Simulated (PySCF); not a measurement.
C2H8AlFO, singlet, at a GFN2-xTB geometry (such geometries of metal compounds can be far from the true shape); PBE/6-31G, IEF-PCM(dimethylsulfoxide) run with PySCF.

PySCF was given this input:
```python
from pyscf import gto, scf, dft, solvent

mol = gto.Mole()
mol.atom = '''
    Al    0.34895614   -1.19972222    0.00705822
    H     1.50342642   -1.25158736    1.04220817
    H     0.68880529   -1.50334634   -1.47595964
    F    -1.17708867   -1.58095597    0.53884461
    C     1.28037710    1.37475300   -0.55164260
    O     0.13389900    0.68402688   -0.11170299
    C    -0.97366785    1.51672575    0.16334141
    H     1.62567208    2.07899694    0.21019453
    H     2.04332255    0.61661254   -0.72265695
    H     1.07775881    1.90966413   -1.48352236
    H    -1.27972620    2.06016570   -0.73523238
    H    -0.73221695    2.22937365    0.95723560
    H    -1.78112134    0.86402579    0.48980565
'''
mol.basis = '6-31g'
mol.verbose = 4
mol.build()

mf = dft.RKS(mol)
mf.xc = 'pbe'
mf = mf.PCM()
mf.with_solvent.method = 'IEF-PCM'
mf.with_solvent.eps = 46.826
mf.with_solvent.vdw_scale = 1.1
mf.kernel()
mf.analyze()
```

Task: Write the output that PySCF gives for this input, abridged.

Result: 
```
PySCF version 2.14.0

[INPUT] verbose = 4
[INPUT] num. atoms = 13
[INPUT] num. electrons = 50
[INPUT] charge = 0
[INPUT] spin (= nelec alpha-beta = 2S) = 0
[INPUT] symmetry False subgroup None
[INPUT] Mole.unit = angstrom
[INPUT] Symbol           X                Y                Z      unit          X                Y                Z       unit  Magmom
[...]
nuclear repulsion = 250.296311732417
number of shells = 43
number of NR pGTOs = 166
number of NR cGTOs = 65
basis = 6-31g
ecp = {}

******** <class 'pyscf.solvent._attach_solvent.PCMRKS'> ********
method = PCMRKS
initial guess = minao
damping factor = 0
level_shift factor = 0
DIIS = <class 'pyscf.scf.diis.CDIIS'>
diis_start_cycle = 1
diis_space = 8
diis_damp = 0
SCF conv_tol = 1e-09
SCF conv_tol_grad = None
SCF max_cycles = 50
direct_scf = True
direct_scf_tol = 1e-13
XC library pyscf.dft.libxc version 7.1.2
    S. Lehtola, C. Steigemann, M. J. T. Oliveira, and M. A. L. Marques,  SoftwareX 7, 1–5 (2018)
XC functionals = pbe
    J. P. Perdew, K. Burke, and M. Ernzerhof,  Phys. Rev. Lett. 77, 3865 (1996)
    J. P. Perdew, K. Burke, and M. Ernzerhof,  Phys. Rev. Lett. 78, 1396 (1997)
    J. P. Perdew, K. Burke, and M. Ernzerhof,  Phys. Rev. Lett. 77, 3865 (1996)
    J. P. Perdew, K. Burke, and M. Ernzerhof,  Phys. Rev. Lett. 78, 1396 (1997)
radial grids:
    Treutler-Ahlrichs [JCP 102, 346 (1995); DOI:10.1063/1.469408] (M4) radial grids

becke partition: Becke, JCP 88, 2547 (1988); DOI:10.1063/1.454033
pruning grids: <function nwchem_prune>
grids dens level: 3
symmetrized grids: False
atomic radii adjust function: <function treutler_atomic_radii_adjust>
small_rho_cutoff = 0
******** <class 'pyscf.solvent.pcm.PCM'> (In testing) ********

WARN: PCM is an experimental feature. It is still in testing.
Features and APIs may be changed in the future.

lebedev_order = 29 (302 grids per sphere)
eps = 46.826
frozen = False
Set gradient conv threshold to 3.16228e-05
Initial guess from minao.
tot grids = 154224
PCM E_diel = -0.00194771087259131
Solvent Energy = -0.00194771087259131
init E= -498.259490680415
[...]
PCM E_diel = -0.0287170053735793
Solvent Energy = -0.0287170053735793
cycle= 1 E= -497.942334592108  delta_E= 0.317  |g|= 0.79  |ddm|= 2.96
[...]
PCM E_diel = -0.0187332463883667
Solvent Energy = -0.0187332463883667
cycle= 2 E= -497.580759848215  delta_E= 0.362  |g|= 1.66  |ddm|= 2.01
[...]
PCM E_diel = -0.0229544138201615
Solvent Energy = -0.0229544138201615
cycle= 3 E= -498.049850159337  delta_E= -0.469  |g|= 0.135  |ddm|= 1.49
[...]
PCM E_diel = -0.0223357221857954
Solvent Energy = -0.0223357221857954
cycle= 4 E= -498.05263860682  delta_E= -0.00279  |g|= 0.082  |ddm|= 0.185
[...]
PCM E_diel = -0.0223686043572782
Solvent Energy = -0.0223686043572782
cycle= 5 E= -498.053888579588  delta_E= -0.00125  |g|= 0.0196  |ddm|= 0.0744
[...]
PCM E_diel = -0.0223621093019503
Solvent Energy = -0.0223621093019503
cycle= 6 E= -498.053964163087  delta_E= -7.56e-05  |g|= 0.00555  |ddm|= 0.0161
[...]
PCM E_diel = -0.0223453708323268
Solvent Energy = -0.0223453708323268
cycle= 7 E= -498.053971730513  delta_E= -7.57e-06  |g|= 0.000748  |ddm|= 0.00494
[...]
PCM E_diel = -0.0223551236938974
Solvent Energy = -0.0223551236938974
cycle= 8 E= -498.053971837788  delta_E= -1.07e-07  |g|= 9.88e-05  |ddm|= 0.000755
[...]
PCM E_diel = -0.0223554728571255
Solvent Energy = -0.0223554728571255
cycle= 9 E= -498.053971839726  delta_E= -1.94e-09  |g|= 2.84e-05  |ddm|= 0.000119
[...]
PCM E_diel = -0.0223554910476103
Solvent Energy = -0.0223554910476103
cycle= 10 E= -498.053971839917  delta_E= -1.91e-10  |g|= 7.87e-06  |ddm|= 2.99e-05
[...]
PCM E_diel = -0.0223553801703913
Solvent Energy = -0.0223553801703913
Extra cycle  E= -498.053971839904  delta_E= 1.28e-11  |g|= 1.21e-05  |ddm|= 1.66e-05
converged SCF energy = -498.053971839904
**** SCF Summaries ****
Total Energy =                        -498.053971839904193
Nuclear Repulsion Energy =             250.296311732417252
One-electron Energy =                -1185.028587070443791
Two-electron Energy =                  436.700658878292757
Two-electron Coulomb Energy =          487.925565332923384
DFT Exchange-Correlation Energy =      -51.224906454630613
HOMO-LUMO gap [eV] =                     6.447510543527099
**** MO energy ****
[...]
 ** Mulliken pop on meta-lowdin orthogonal AOs  **
 ** Mulliken pop  **
 ** Mulliken atomic charges  **
charge of    0Al =      0.60192
charge of    1H =     -0.18956
charge of    2H =     -0.18954
charge of    3F =     -0.50904
charge of    4C =     -0.14731
charge of    5O =     -0.27413
charge of    6C =     -0.14931
charge of    7H =      0.13956
charge of    8H =      0.15225
charge of    9H =      0.13959
charge of   10H =      0.13801
charge of   11H =      0.13802
charge of   12H =      0.14953
Dipole moment(X, Y, Z, Debye):  0.93130,  6.64896, -0.96628
```
